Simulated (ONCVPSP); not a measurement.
**PBE ONCV dataset for I, fully relativistic all-electron reference.**

The input file (ONCVPSP 4.0.1):

```
# ATOM AND REFERENCE CONFIGURATION
# atsym  z   nc   nv     iexc    psfile
  I 53.00    9    2        4      upf
#
#   n    l    f
    1    0    2.00
    2    0    2.00
    2    1    6.00
    3    0    2.00
    3    1    6.00
    3    2   10.00
    4    0    2.00
    4    1    6.00
    4    2   10.00
    5    0    1.50
    5    1    5.50
#
# PSEUDOPOTENTIAL AND OPTIMIZATION
# lmax
    2
#
#   l,   rc,      ep,       ncon, nbas, qcut
    0    1.35    0.00    4    7    5.40
    1    2.20    0.00    4    8    4.00
    2    2.10    0.36    3    7    4.90
#
# LOCAL POTENTIAL
# lloc, lpopt,  rc(5),   dvloc0
    4    5    0.85    0.00
#
# VANDERBILT-KLEINMAN-BYLANDER PROJECTORs
# l, nproj, debl
    0    2    2.70
    1    1    2.70
    2    2    2.70
#
# MODEL CORE CHARGE
# icmod, fcfact, rcfact
    3    3.00    1.50
#
# LOG DERIVATIVE ANALYSIS
# epsh1, epsh2, depsh
   -2.00    5.00    0.02
#
# OUTPUT GRID
# rlmax, drl
    6.00    0.01
#
# TEST CONFIGURATIONS
# ncnf
    4
# nvcnf
#   n    l    f
    2
    5    0    2.00
    5    1    5.00
#
    2
    5    0    2.00
    5    1    4.00
#
    2
    5    0    2.00
    5    1    3.00
#
    2
    5    0    1.00
    5    1    5.00
#
```

Command:

```bash
oncvpspr.x < I.dat > I.out
```

Output (shortened: citation, most of the input echo, consistency checks and plot data are left out):

```
ONCVPSP  (Optimized Norm-Conservinng Vanderbilt PSeudopotential)
relativistic version 4.0.1

#   n    l    f        energy (Ha)
    1    0    2.00    -1.2113132D+03
    2    0    2.00    -1.8710744D+02
    2    1    6.00    -1.6456844D+02    -1.7554678D+02
    3    0    2.00    -3.7785758D+01
    3    1    6.00    -3.0941787D+01    -3.3007753D+01
    3    2   10.00    -2.2092944D+01    -2.2527334D+01
    4    0    2.00    -6.6553452D+00
    4    1    6.00    -4.5859958D+00    -4.9882640D+00
    4    2   10.00    -1.8442505D+00    -1.9072985D+00
    5    0    1.50    -6.5227249D-01
    5    1    5.50    -2.5869655D-01    -2.9618128D-01

Reference configufation results
  iterations    25
  all-electron total energy (Ha)   -7.11883525D+03

Begin loop to  construct optimized pseudo wave functions
and semi-local pseudopoentials for all angular momenta

   Wellstate for l =  0  n =  7 kap= -1
     eigenvalue =   2.0477
     asymptotic potential =   2.5477
     half-point radius =  3.7600

Calculating optimized projector #   1

 for l=   0

    Fraction of norm inside rc  0.157278
    Optimizing pswf for qcut=   5.41 a_B^-1,  ecut=  14.65 Ha

optimize: ERROR ps0norm > uunorm, code will stop
```

The run stopped because the continuity conditions at rc already need more norm inside rc than the all-electron wave has, so norm conservation cannot be met.

The run took about 0.22 s on one core of a shared server CPU.
